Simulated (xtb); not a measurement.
Species: adamantane-like cage (HGe)3(n-butylGe)O6 (charge 0, multiplicity 1).

Calculation: GFN2-xTB in xtb.

```
xtb start.xyz --ohess tight --gfn 2 --chrg 0 --uhf 0 --iterations 400

# start.xyz
26

Ge    -0.057600    -0.576200    -0.606900
Ge    -0.085300    -2.704200    -2.737800
Ge    -2.186800    -0.607000    -2.739400
Ge    -2.186000    -2.705100    -0.641400
O      0.855900    -1.666100    -1.698300
O     -1.152000     0.335700    -1.696700
O     -1.151700    -1.662700     0.304600
O     -3.127400    -1.657600    -1.692600
O     -1.135800    -3.644400    -1.687500
O     -1.134000    -1.656200    -3.678100
H      0.754800    -3.570000    -3.597600
H     -3.046700     0.228300    -3.608800
H     -3.051500    -3.569700     0.196000
C      1.109000     0.557400     0.514800
C      0.412200     1.052800     1.775100
C      1.367300     1.824900     2.688400
C      1.845400     3.139900     2.083700
H      1.984800    -0.042100     0.764200
H      1.429200     1.386200    -0.114400
H     -0.428300     1.693600     1.497800
H      0.010600     0.194900     2.318400
H      0.847600     2.035100     3.624200
H      2.229200     1.196200     2.920800
H      2.433000     3.693700     2.811600
H      2.467200     2.968300     1.209400
H      0.997200     3.754000     1.790300
```

Output:

```
[...]
                            12 H    0.746
     4  32 Ge   3.828 --     7 O    1.073     8 O    1.032     9 O    1.031
                            13 H    0.746
     5   8 O    2.362 --     2 Ge   1.066     1 Ge   0.980
     6   8 O    2.365 --     3 Ge   1.075     1 Ge   0.972
     7   8 O    2.364 --     4 Ge   1.073     1 Ge   0.973
     8   8 O    2.374 --     4 Ge   1.032     3 Ge   1.032
     9   8 O    2.374 --     2 Ge   1.034     4 Ge   1.031
    10   8 O    2.374 --     2 Ge   1.035     3 Ge   1.030
    11   1 H    0.981 --     2 Ge   0.746
    12   1 H    0.981 --     3 Ge   0.746
    13   1 H    0.981 --     4 Ge   0.746
    14   6 C    3.962 --    15 C    1.008    18 H    0.952    19 H    0.950
                             1 Ge   0.765
    15   6 C    3.986 --    14 C    1.008    16 C    0.999    20 H    0.966
                            21 H    0.966
    16   6 C    3.990 --    17 C    1.020    15 C    0.999    23 H    0.977
                            22 H    0.975
    17   6 C    3.995 --    16 C    1.020    26 H    0.987    24 H    0.986
                            25 H    0.986
    18   1 H    0.992 --    14 C    0.952
    19   1 H    0.991 --    14 C    0.950
    20   1 H    0.996 --    15 C    0.966
    21   1 H    0.996 --    15 C    0.966
    22   1 H    0.996 --    16 C    0.975
    23   1 H    0.998 --    16 C    0.977
    24   1 H    0.998 --    17 C    0.986
    25   1 H    0.999 --    17 C    0.986
    26   1 H    0.998 --    17 C    0.987
 ---------------------------------------------------------------------------

Topologies differ in total number of bonds
Writing topology from bond orders to xtbtopo.mol

molecular dipole:
                 x           y           z       tot (Debye)
 q only:        0.685       0.920       0.996
   full:        0.611       0.726       0.797       3.149
molecular quadrupole (traceless):
                xx          xy          yy          xz          yz          zz
 q only:        0.100      -0.069      -0.385      -0.048       0.335       0.285
  q+dip:        0.394      -0.703      -0.461       0.050      -0.455       0.068
   full:        0.461      -0.114      -0.518       0.345       0.006       0.058

           -------------------------------------------------
          |                Geometry Summary                 |
           -------------------------------------------------

      molecular mass/u    :      446.6448628
   center of mass at/Å    :       -0.8144166      -1.2430144      -1.2248230
  moments of inertia/u·Å² :        0.9676979E+03   0.2429048E+04   0.2441922E+04
rotational constants/cm⁻¹ :        0.1742035E-01   0.6940016E-02   0.6903426E-02

 * 28 selected distances

     #   Z          #   Z                                           value/Å
     1  32 Ge       5   8 O                                       1.7895575
     2  32 Ge       5   8 O                                       1.7475050
     1  32 Ge       6   8 O                                       1.7929086
     3  32 Ge       6   8 O                                       1.7443103
     1  32 Ge       7   8 O                                       1.7917157
     4  32 Ge       7   8 O                                       1.7447831
     3  32 Ge       8   8 O                                       1.7570087
     4  32 Ge       8   8 O                                       1.7569732
     2  32 Ge       9   8 O                                       1.7567743
     4  32 Ge       9   8 O                                       1.7571027
     2  32 Ge      10   8 O                                       1.7561972
     3  32 Ge      10   8 O                                       1.7577505
     2  32 Ge      11   1 H                                       1.4820003
     3  32 Ge      12   1 H                                       1.4821621
     4  32 Ge      13   1 H                                       1.4821052
     1  32 Ge      14   6 C                                       1.9766031 (max)
    14   6 C       15   6 C                                       1.5238924
    15   6 C       16   6 C                                       1.5296403
    16   6 C       17   6 C                                       1.5243811
    14   6 C       18   1 H                                       1.0896724
    14   6 C       19   1 H                                       1.0883402
    15   6 C       20   1 H                                       1.0921355
    15   6 C       21   1 H                                       1.0923564
    16   6 C       22   1 H                                       1.0917030
    16   6 C       23   1 H                                       1.0917018
    17   6 C       24   1 H                                       1.0872334
    17   6 C       25   1 H                                       1.0864008 (min)
    17   6 C       26   1 H                                       1.0872279

 * 5 distinct bonds (by element types)

   Z      Z             #   av. dist./Å        max./Å        min./Å
   1 H    6 C           9     1.0896413     1.0923564     1.0864008
   6 C    6 C           3     1.5259713     1.5296403     1.5238924
   1 H   32 Ge          3     1.4820892     1.4821621     1.4820003
   6 C   32 Ge          1     1.9766031     1.9766031     1.9766031
   8 O   32 Ge         12     1.7627156     1.7929086     1.7443103

           -------------------------------------------------
          |               Frequency Printout                |
           -------------------------------------------------
 projected vibrational frequencies (cm⁻¹)
eigval :       -0.00    -0.00    -0.00    -0.00     0.00     0.00
eigval :       17.67    25.27    36.51   101.59   114.18   159.02
eigval :      174.19   174.60   193.68   213.69   217.28   217.66
eigval :      219.54   219.69   242.30   270.43   300.43   331.26
eigval :      334.06   335.85   390.18   392.88   414.80   417.27
eigval :      434.07   446.79   447.45   494.65   495.20   500.22
eigval :      588.95   589.42   593.74   603.58   606.84   608.02
eigval :      608.71   633.85   634.00   646.04   713.75   805.74
eigval :      888.27   922.81  1002.76  1022.31  1103.64  1120.68
eigval :     1162.12  1187.74  1247.60  1265.51  1329.69  1345.76
eigval :     1411.63  1418.99  1470.55  1486.86  1500.00  1507.27
eigval :     2080.11  2082.93  2083.43  2962.00  2967.77  2972.83
eigval :     2980.97  2982.46  2991.11  3041.76  3043.66  3051.64
 reduced masses (amu)
   1: 28.41   2: 37.88   3: 48.12   4: 56.71   5: 54.40   6: 44.66   7: 25.53   8: 23.55
   9: 28.72  10: 10.22  11: 13.68  12: 31.63  13: 56.25  14: 43.37  15: 19.16  16: 24.33
  17: 23.32  18: 25.88  19: 61.49  20: 60.94  21: 42.13  22: 23.73  23: 50.40  24: 26.27
  25: 26.17  26: 27.17  27: 20.73  28: 20.74  29: 12.57  30: 20.29  31: 16.99  32: 20.73
  33: 20.67  34: 25.06  35: 25.77  36: 16.15  37:  9.98  38:  9.79  39: 10.55  40:  7.71
  41: 12.48  42:  7.61  43: 10.69  44: 18.36  45: 18.55  46: 20.79  47:  3.71  48:  3.08
  49:  4.55  50:  6.96  51:  5.87  52:  3.22  53:  7.09  54:  7.27  55:  5.00  56:  5.19
  57:  2.85  58:  2.28  59:  4.27  60:  4.61  61:  2.56  62:  2.63  63:  1.91  64:  1.91
  65:  1.59  66:  1.55  67:  1.95  68:  1.96  69:  1.96  70:  1.92  71:  1.83  72:  1.60
  73:  1.73  74:  1.89  75:  1.51  76:  1.91  77:  1.81  78:  1.44
 IR intensities (km·mol⁻¹)
   1:  0.12   2:  0.04   3:  0.02   4:  0.04   5:  0.07   6:  0.04   7:  0.00   8:  0.01
   9:  0.02  10:  0.07  11:  0.14  12:  6.65  13:  0.40  14:  4.35  15:  0.03  16:  0.01
  17:  0.27  18:  3.20  19: 25.75  20: 25.54  21: 14.68  22:  3.59  23:  5.11  24: 57.94
  25: 48.11  26: 49.61  27:  4.17  28:  4.16  29:  0.67  30:  0.00  31:  8.62  32:  0.51
  33:  0.51  34: 80.12  35: 87.81  36: 15.98  37:328.52  38:311.58  39:539.09  40:  0.13
  41:164.28  42: 79.71  43:122.06  44:312.14  45:323.09  46:383.93  47: 42.33  48:  8.37
  49:  5.88  50:  3.57  51:  3.29  52:  7.30  53:  6.53  54:  0.77  55:  9.15  56:  2.76
  57:  0.10  58:  1.76  59:  0.46  60:  3.80  61:  5.08  62:  2.56  63:  3.34  64:  0.49
  65:  3.65  66:  4.29  67: 91.89  68:327.02  69:327.95  70:  5.19  71: 13.68  72: 14.86
  73: 12.38  74: 45.87  75: 35.33  76: 42.05  77: 42.75  78: 27.92
 Raman intensities (Ä⁴*amu⁻¹)
Refinement of some symmetry elements was terminated before convergence was reached.
Some symmetry elements may remain unidentified.
Molecule has no symmetry elements
It seems to be the C1 point group
   1:  0.00   2:  0.00   3:  0.00   4:  0.00   5:  0.00   6:  0.00   7:  0.00   8:  0.00
   9:  0.00  10:  0.00  11:  0.00  12:  0.00  13:  0.00  14:  0.00  15:  0.00  16:  0.00
  17:  0.00  18:  0.00  19:  0.00  20:  0.00  21:  0.00  22:  0.00  23:  0.00  24:  0.00
  25:  0.00  26:  0.00  27:  0.00  28:  0.00  29:  0.00  30:  0.00  31:  0.00  32:  0.00
  33:  0.00  34:  0.00  35:  0.00  36:  0.00  37:  0.00  38:  0.00  39:  0.00  40:  0.00
  41:  0.00  42:  0.00  43:  0.00  44:  0.00  45:  0.00  46:  0.00  47:  0.00  48:  0.00
  49:  0.00  50:  0.00  51:  0.00  52:  0.00  53:  0.00  54:  0.00  55:  0.00  56:  0.00
  57:  0.00  58:  0.00  59:  0.00  60:  0.00  61:  0.00  62:  0.00  63:  0.00  64:  0.00
  65:  0.00  66:  0.00  67:  0.00  68:  0.00  69:  0.00  70:  0.00  71:  0.00  72:  0.00
  73:  0.00  74:  0.00  75:  0.00  76:  0.00  77:  0.00  78:  0.00
 output can be read by thermo (or use thermo option).
 writing <g98.out> molden fake output.
 recommended (thermochemical) frequency scaling factor: 1.0
           -------------------------------------------------
          |             Thermodynamic Functions             |
           -------------------------------------------------

c1  symmetry found (for desy threshold:  0.10E+00) used in thermo

          ...................................................
          :                      SETUP                      :
          :.................................................:
          :  # frequencies                          72      :
          :  # imaginary freq.                       0      :
          :  linear?                             false      :
          :  only rotor calc.                    false      :
          :  symmetry                               c1      :
          :  rotational number                       1      :
          :  scaling factor                  1.0000000      :
          :  rotor cutoff                   50.0000000 cm⁻¹ :
          :  imag. cutoff                  -20.0000000 cm⁻¹ :
          :.................................................:

    mode    ω/cm⁻¹     T·S(HO)/kcal·mol⁻¹    T·S(FR)/kcal·mol⁻¹   T·S(vib)
   ------------------------------------------------------------------------
       1     17.67    -2.05142 (  1.53%)    -1.36459 ( 98.47%)    -1.37513
       2     25.27    -1.83957 (  6.12%)    -1.25862 ( 93.88%)    -1.29419
       3     36.51    -1.62189 ( 22.14%)    -1.14961 ( 77.86%)    -1.25418
       4    101.59    -1.02073 ( 94.46%)    -0.84651 (  5.54%)    -1.01107
       5    114.18    -0.95305 ( 96.45%)    -0.81190 (  3.55%)    -0.94804
       6    159.02    -0.76370 ( 99.03%)    -0.71379 (  0.97%)    -0.76322
       7    174.19    -0.71251 ( 99.33%)    -0.68679 (  0.67%)    -0.71234
       8    174.60    -0.71119 ( 99.33%)    -0.68609 (  0.67%)    -0.71102
       9    193.68    -0.65363 ( 99.56%)    -0.65537 (  0.44%)    -0.65364
      10    213.69    -0.59984 ( 99.70%)    -0.62624 (  0.30%)    -0.59992
      11    217.28    -0.59082 ( 99.72%)    -0.62131 (  0.28%)    -0.59090
      12    217.66    -0.58988 ( 99.72%)    -0.62080 (  0.28%)    -0.58997
      13    219.54    -0.58524 ( 99.73%)    -0.61825 (  0.27%)    -0.58533
      14    219.69    -0.58487 ( 99.73%)    -0.61805 (  0.27%)    -0.58496
      15    242.30    -0.53247 ( 99.82%)    -0.58902 (  0.18%)    -0.53257
      16    270.43    -0.47508 ( 99.88%)    -0.55648 (  0.12%)    -0.47518
   ------------------------------------------------------------------------

   temp. (K)  partition function   enthalpy   heat capacity  entropy
                                   cal/mol     cal/K/mol   cal/K/mol   J/K/mol
 298.15  VIB  0.116E+08            10330.220     62.712     61.603
         ROT  0.579E+07              888.752      2.981     33.925
         INT  0.674E+14            11218.973     65.693     95.528
         TR   0.913E+28             1481.254      4.968     44.159
         TOT                       12700.2264    70.6610   139.6868   584.4496

       T/K    H(0)-H(T)+PV         H(T)/Eh          T*S/Eh         G(T)/Eh
   ------------------------------------------------------------------------
    298.15    0.202391E-01    0.183356E+00    0.663697E-01    0.116986E+00
   ------------------------------------------------------------------------

         :::::::::::::::::::::::::::::::::::::::::::::::::::::
         ::                  THERMODYNAMIC                  ::
         :::::::::::::::::::::::::::::::::::::::::::::::::::::
         :: total free energy         -46.994078717561 Eh   ::
         ::.................................................::
         :: total energy              -47.111064584348 Eh   ::
         :: zero point energy           0.163116481892 Eh   ::
         :: G(RRHO) w/o ZPVE           -0.046130615105 Eh   ::
         :: G(RRHO) contrib.            0.116985866786 Eh   ::
         :::::::::::::::::::::::::::::::::::::::::::::::::::::

optimized geometry written to: xtbopt.xyz

           -------------------------------------------------
          | TOTAL ENERGY              -47.111064584348 Eh   |
          | TOTAL ENTHALPY            -46.927709003372 Eh   |
          | TOTAL FREE ENERGY         -46.994078717561 Eh   |
          | GRADIENT NORM               0.000208321753 Eh/α |
          | HOMO-LUMO GAP               6.043802340714 eV   |
           -------------------------------------------------

------------------------------------------------------------------------
```

Cost: about 8 core-seconds (a rough figure).
